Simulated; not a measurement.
Consider the formal exchange of groups at a C–O bond: `O=CO[SiH2]CO` + `[F][GaH2]` → `O=[CH][GaH][F]` + `OC[SiH2]O`.

Isolated molecules relaxed with PBE0-D4/def2-TZVP; ΔE leaves out vibrations. CBS: MP2 limit from def2 TZ/QZ plus the TZ coupled-cluster correction, frozen cores. DFT in def2-TZVPP. For Ga outer-core shells are correlated without core-valence functions, which leaves a few kJ/mol of doubt a bond. Scalar relativity is left out up to krypton. Each species was taken in one conformer, which may not be the lowest.

`O=CO[SiH2]CO`:

Cartesian coordinates in Å:
```
O 0.604 0.917 -2.028
C -0.347 1.538 -1.646
O -1.162 1.151 -0.673
Si -0.923 -0.366 0.064
C 0.772 -0.467 0.870
O 0.704 -1.565 1.771
H -0.654 2.510 -2.062
H -1.993 -0.405 1.083
H -1.119 -1.423 -0.954
H 1.000 0.476 1.388
H 1.532 -0.610 0.094
H 1.587 -1.756 2.095
```

`[F][GaH2]`:

Z-matrix (Å, degrees):
```
Ga
F 1 1.759
H 1 1.555 2 113.8
H 1 1.555 2 113.8 3 -180.0
```

`O=[CH][GaH][F]`:

Cartesian coordinates in Å:
```
O -1.284 -1.489 0.531
C -0.581 -0.543 0.768
Ga 0.442 0.378 -0.723
F 1.403 1.734 -0.140
H -0.489 -0.167 1.814
H 0.509 0.087 -2.250
```

`OC[SiH2]O`:

```xyz
10

O    -1.399    1.069   -0.611
C    -1.099   -0.085    0.165
Si    0.667   -0.648   -0.155
O     1.636    0.694   -0.057
H    -0.655    1.675   -0.542
H    -1.811   -0.863   -0.127
H    -1.266    0.100    1.238
H     1.087   -1.681    0.835
H     0.812   -1.160   -1.538
H     2.028    0.898    0.792
```

| level | ΔE (kcal/mol) | difference from CCSD(T)/CBS |
| --- | --- | --- |
| r2SCAN-D4 | 15.6 | 2.5 |
| ωB97X-V | 15.9 | 2.8 |
| ωB97M-V | 15.0 | 1.9 |
| B2PLYP | 14.1 | 1.0 |
| PBE | 13.2 | 0.1 |
| r2SCAN | 15.4 | 2.3 |
| HF/def2-TZVPP | 17.7 | 4.6 |
| MP2/def2-TZVPP | 14.4 | 1.3 |
| SCS-MP2/def2-TZVPP | 14.1 | 1.0 |
| CCSD/def2-TZVPP | 13.9 | 0.8 |
| CCSD(T)/def2-TZVPP | 13.9 | 0.8 |
| HF/def2-QZVPP | 17.8 | 4.7 |
| MP2/def2-QZVPP | 14.0 | 0.9 |
| SCS-MP2/def2-QZVPP | 13.6 | 0.5 |
| HF/CBS(def2) | 17.8 | 4.7 |
| CCSD/CBS(def2) | 13.1 | 0.0 |
| CCSD(T)/CBS | 13.1 | 0 |

Largest T1 diagnostic among the species: 0.016.

In def2-TZVPP, CCSD(T) changes the Hartree–Fock value by −3.8 kcal/mol (the triples alone add +0.0 kcal/mol) and MP2 changes it by −3.3 kcal/mol. From PBE to PBE0 (25 % exact exchange), in def2-TZVPP and without D4, ΔE moves by +1.4 kcal/mol. The D4 term adds +0.7 kcal/mol with B3LYP and +0.5 kcal/mol with PBE0; it sums over pairs of atoms, weighted by their polarisabilities, and B3LYP, whose exchange is more repulsive, gets the larger term.

B3LYP here is the variant with VWN-RPA as its local correlation; programs differ in this.

CCSD(T)/CBS has its own doubt, a few kJ/mol and more with outer-core shells, so smaller differences from it don't rank the levels.

Wall-clock times of runs on species here (4 to 12 atoms): PBE0-D4/def2-TZVPP single point (4 runs), 2.5 to 3.9 s each on 2 to 4 threads; CCSD(T)/def2-QZVPP single point, 7 s on one NVIDIA H100 GPU, with 2 threads; B97M-V/def2-TZVPP single point (3 runs), 4.1 to 12 s each on 2 threads; wB97M-V/def2-TZVPP single point (4 runs), 4.6 to 16 s each on 2 to 4 threads; PBE0-D4/def2-TZVP relaxation (4 runs), 9.5 to 42 s each on 2 to 4 threads; CCSD(T)/def2-TZVPP single point (4 runs), 6.5 s to 5.6 min each on 2 to 4 threads. They ran on Arm Neoverse V1 or Arm Neoverse V2 (where recorded). Some hosts and some GPUs were shared, so the times are rough. The program was a development build.
